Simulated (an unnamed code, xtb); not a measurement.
One start relaxed at several levels (xtb for GFN2-xTB, else the unnamed code in def2-TZVP; the unnamed code runs restricted): C2H6GaN (intended: SMILES [H]/N=[CH]\[GaH][CH3]), force-field geometry of the drawing.

```xyz
10

H     -1.2639     1.8423    -1.6047
N     -0.4619     1.4640    -2.1428
C      0.3998     0.7841    -1.4828
Ga     0.2020     0.4756     0.4688
C     -0.3239    -1.2602     1.2326
H      1.2630     0.3658    -2.0127
H      1.4645     1.1227     1.3369
H     -1.1131    -1.7388     0.6516
H     -0.7135    -1.0816     2.2535
H      0.5468    -1.9741     1.2996
```
Charge 0, spin multiplicity 1.

Bonds are judged by distance (1.2 times the sum of covalent radii, 1.32 for bridging hydrogen, 1.5 where pieces are held stiffly; atoms across a flat four-ring of two O, N, S or halogen bridges, and doubly bridged s-block atoms, are not joined).

```csv
level,first stationary point,lowering from it (kcal/mol),final structure,point group,C–Ga bonds (Å),C–N bonds (Å),C–H bonds (Å),lowest mode (cm⁻¹),"rough cost (core-s, shared machine)"
GFN2-xTB,not proven a minimum (small imaginary modes left: 12i cm⁻¹),0.0,same bonds,C1,2.043 to 2.080,1.258,1.094 to 1.099,12i,-
PBE,minimum,0.0,same bonds,Cs,1.981 to 2.017,1.283,1.098 to 1.106,58,500
B3LYP (VWN5),minimum,0.0,same bonds,Cs,1.982 to 2.015,1.274,1.090 to 1.097,53,800
```

The multiplicity was held at 1; other spin states were not compared, and one may lie lower.
GFN2-xTB: Another start of this set ends 1.25 kcal/mol lower at this level (same bonds; that end against this one: sorted bond angles differing by up to 9°; C–Ga–C–N torsions 180° against 1°; Cs).
PBE: Another start of this set ends 0.34 kcal/mol lower at this level (same bonds; that end against this one: sorted bond angles differing by up to 10°; C–Ga–C–N torsions 180° against 0°; Cs).
B3LYP (VWN5): Another start of this set ends 0.35 kcal/mol lower at this level (same bonds; that end against this one: another conformation, C–Ga–C–N torsions 180° against 0°; Cs).
